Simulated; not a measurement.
Fr V, configuration [Hg] 6p2.5 7p0.5 (fractional occupations, a model configuration).

Calculated with a radial shooting solver on a logarithmic mesh with Libxc functionals: scalar-relativistic Kohn-Sham, LDA (Slater exchange, VWN5 correlation), spin-unpolarised, spherical densities, point nucleus.

Energy parts (eV):
part                       energy
total                  -659656.52
kinetic                 759928.72
electron-nucleus      -1654296.30
Hartree                 245976.61
exchange-correlation    -11265.55

Orbitals (lengths in bohr, moments of r in powers of bohr; <r^-3> diverges for s and p1/2):
| orbital | occ. | eigenvalue (eV) | <r^4> | <r^-3> |
|---|---|---|---|---|
| 1s | 2 | -101387.6 | 2.621e-07 | - |
| 2s | 2 | -18584.86 | 0.00003688 | - |
| 2p | 6 | -15715.90 | 0.00003197 | 37590 |
| 3s | 2 | -4617.094 | 0.001311 | - |
| 3p | 6 | -3809.009 | 0.001508 | 8919 |
| 3d | 10 | -3047.919 | 0.001159 | 1039 |
| 4s | 2 | -1149.437 | 0.02750 | - |
| 4p | 6 | -884.9943 | 0.03749 | 2273 |
| 4d | 10 | -599.0065 | 0.04846 | 237.9 |
| 4f | 14 | -288.3338 | 0.06410 | 51.15 |
| 5s | 2 | -265.3916 | 0.5552 | - |
| 5p | 6 | -186.8873 | 0.9336 | 491.0 |
| 5d | 10 | -100.6164 | 2.207 | 39.12 |
| 6s | 2 | -68.6646 | 13.48 | - |
| 6p | 2.5 | -49.6608 | 27.59 | 84.67 |
| 6d | 0 | -29.8342 | 94.40 | 5.538 |
| 7s | 0 | -28.0941 | 221.5 | - |
| 7p | 0.5 | -22.2876 | 424.1 | 23.70 |

The highest occupied level is 7p at -22.288 eV. The configuration is held as typed, so some empty levels lie below it. The density falls to 0.001 e/bohr^3 at r = 4.13 bohr.

Timing: the calculation behind this needed 0.24 s on one thread (processor not recorded).
